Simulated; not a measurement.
`O=C=NB(Cl)Cl` + H₂ → `ClBCl` + `N=C=O` at 400 K and 1 bar (hydrogenolysis of a B–N bond).

Program: an electronic-structure code. Geometries: PBE0-D4/def2-TZVP. ΔE: electronic, gas phase. CCSD(T)/CBS adds triple-zeta CCSD(T) − MP2 to the extrapolated MP2 energy (def2 sets, frozen cores). This one scheme is used for every species. Each species was taken in one conformer, which may not be the lowest.

| species | CCSD(T)/CBS energy (Eh) | H − E (kJ/mol) | S (J/(mol·K)) |
| --- | --- | --- | --- |
| `O=C=NB(Cl)Cl` | -1112.39409 | 82.0 | 372.3 |
| H₂ | -1.17544 | 38.0 | 139.0 |
| `ClBCl` | -945.02167 | 56.2 | 283.5 |
| `N=C=O` | -168.51995 | 72.4 | 252.4 |

H − E and S are ideal-gas, rigid-rotor, harmonic terms from PBE0-D4/def2-TZVP, for one conformer and one mirror image of each species. For small species the MP2-based limit differs from directly extrapolated CCSD(T) by up to some mEh (0.8 for H₂); such offsets cancel only in part. 1 Eh = 2625.50 kJ/mol, R = 8.31446 J/(mol·K).

Question: By hand: ΔE, ΔH, ΔS and ΔG.

Answer: ΔE = (-945.02167) + (-168.51995) − (-1112.39409) − (-1.17544) = 0.02791 Eh = 73.3 kJ/mol. Δ(H − E) = 56.2 + 72.4 − 82.0 − 38.0 = 8.6, so ΔH = 81.9 kJ/mol. ΔS = 283.5 + 252.4 − 372.3 − 139.0 = 24.6 J/(mol·K). ΔG = 81.9 − 400 × (24.6)/1000 = 72.1 kJ/mol.

Question: By hand: the equilibrium constant, and the temperature at which ΔG would vanish if ΔH and ΔS stayed fixed.

Answer: log₁₀ K = −ΔG/(RT ln 10) = -9.4. ΔG = 0 at ΔH/ΔS = 3329 K, far beyond where these terms or the molecules hold.

ΔH outweighs TΔS. A doubt of 5 kJ/mol in ΔE shifts log₁₀ K by 0.7 here. Other conformers and mirror images would add mixing entropy, several J/(mol·K) or more a flexible species. Modes under 60 cm⁻¹, often nearly free rotors, make the harmonic entropy too high. These are equilibria of isolated gas molecules and say nothing of rates. Largest T1 diagnostic: 0.018 (customary marks: 0.02 for closed shells, 0.045 for open ones).

Wall times of runs on species here (2 to 6 atoms): PBE0-D4/def2-TZVP relaxation (4 runs), 0.15 to 45 s each; PBE0-D4/def2-TZVP vibrational analysis (4 runs), 0.15 to 69 s each. They ran on 2 to 4 threads of AMD EPYC 7R13 or Arm Neoverse V2 (where recorded). Some hosts were shared with other jobs. The program was a development build.
